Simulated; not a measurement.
One change: `C=NC(F)OC` becomes `C=N[CH](F)[GeH3]`.

PBE0-D4/def2-TZVP geometries, multiplicity 1. Each molecule was computed in one conformer, which needn't be the lowest.

Scalar relativity is left out up to krypton.

```tsv
property	`C=NC(F)OC`
LUMO energy (B3LYP/def2-TZVPP) / eV	-1.10
HOMO–LUMO gap (PBE0/def2-TZVPP) / eV	6.99
size of the dipole moment (B3LYP/def2-TZVPP) / D	1.55
LUMO energy (PBE/def2-TZVPP) / eV	-1.95
size of the dipole moment (PBE/def2-TZVPP) / D	1.39
HOMO–LUMO gap (B3LYP/def2-TZVPP) / eV	6.50
```

(1) Give the same properties after the change, and the shifts. (Estimate.)

## Answers

(1) The program gave:
| property | `C=N[CH](F)[GeH3]` | shift |
| --- | --- | --- |
| LUMO energy (B3LYP/def2-TZVPP) / eV | -1.30 | -0.20 |
| HOMO–LUMO gap (PBE0/def2-TZVPP) / eV | 6.84 | -0.15 |
| size of the dipole moment (B3LYP/def2-TZVPP) / D | 2.82 | 1.27 |
| LUMO energy (PBE/def2-TZVPP) / eV | -2.11 | -0.16 |
| size of the dipole moment (PBE/def2-TZVPP) / D | 2.59 | 1.20 |
| HOMO–LUMO gap (B3LYP/def2-TZVPP) / eV | 6.38 | -0.12 |

With PBE0 the HOMO falls by 0.07 eV and the LUMO falls by 0.22 eV, so the gap narrows by about 0.15 eV. PBE moves the HOMO by -0.17 eV and ωB97M-V by 0.07 eV. Dipoles are sizes alone; their direction can turn.

B3LYP here is the variant with VWN-RPA as its local correlation; programs differ in this.

Positive LUMOs are unbound, so they and the gaps depend on the basis.

Wall times of runs on species here (11 to 12 atoms): PBE0-D4/def2-TZVPP single point (2 runs), 1.7 to 3.4 s each; wB97M-V/def2-TZVPP single point (2 runs), 6 to 13 s each; PBE0-D4/def2-TZVP relaxation (2 runs), 31 to 39 s each. They ran on 4 threads of Arm Neoverse V1 or Intel Xeon 6975P-C. The hosts were shared, and the program was a development build.
